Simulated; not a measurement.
Two structures of CH₆GaNO, singlet, reached by relaxing down either side of one saddle point (PBE0-D4/def2-TZVP). Energies are electronic, without zero-point energy. Basis: def2-TZVPP and def2-QZVPP; cores frozen in the correlated methods. Filled d shells of the heavier atoms are correlated. The def2 sets are not built for correlating such inner shells, so the correlated values are less sure here. Extrapolation: Hartree–Fock as exp(−7.88 √X), correlation as X^−2.97. First:

Ga1  (-0.211, -0.214, -0.257)
O2  (-0.697, -1.876, -0.732)
N3  (-0.943, 1.014, -1.366)
H4  (-1.539, 0.762, -2.135)
C5  (0.960, 0.167, 1.263)
H6  (-0.335, -2.564, -0.171)
H7  (-0.806, 2.006, -1.293)
H8  (1.929, -0.318, 1.128)
H9  (0.520, -0.216, 2.187)
H10  (1.123, 1.239, 1.376)
(Å)

Second:

Ga1  (-0.044, 0.542, -0.133)
O2  (-1.009, -1.342, -0.641)
N3  (-0.972, 1.006, -1.524)
H4  (-1.350, -0.692, -1.335)
C5  (1.067, 0.190, 1.413)
H6  (-0.514, -2.027, -1.099)
H7  (-1.019, 1.973, -1.822)
H8  (1.865, -0.506, 1.151)
H9  (0.461, -0.256, 2.203)
H10  (1.515, 1.112, 1.786)
(Å)

(1) Which bonds change from the first to the second?

(2) Give the saddle point's structure and its height above each. (To be estimated.)

No T1 diagnostic of these runs exceeds 0.019.

Results:

(1) CH₆GaNO ([CH3][Ga]([NH2])[OH]) → CH₄GaN ([CH3][Ga][NH]) + H₂O (still joined by a long Ga–O bond); bonds formed: O2–H4; bonds broken: N3–H4; bonds weakened to dative contacts: Ga1–O2.

(2) By the calculation: 53.82 kcal/mol above the first and 2.06 kcal/mol above the second (CCSD(T) at an estimated basis limit (MP2 extrapolated from triple and quadruple zeta, plus CCSD(T) − MP2 in triple zeta)).
Ga1  (-0.049, 0.438, -0.102)
O2  (-1.025, -1.305, -0.685)
N3  (-0.954, 0.927, -1.513)
H4  (-1.303, -0.499, -1.385)
C5  (1.085, 0.185, 1.445)
H6  (-0.546, -1.998, -1.147)
H7  (-1.115, 1.865, -1.848)
H8  (1.879, -0.526, 1.211)
H9  (0.492, -0.215, 2.268)
H10  (1.536, 1.128, 1.755)
(Å)

Labels in which every atom is bracketed show which atoms are joined, not bond orders.

For scale, one of the runs: CCSD(T)/def2-TZVPP, 225 basis functions, launched by `dft run in.yaml --threads 4 --pin off --events-out ev --progress --plain --max-ram 9574MiB`. The run took 2.3 min on 4 CPU threads of an Arm Neoverse V1 (shared host), with 3.8 GiB of host memory at its peak.
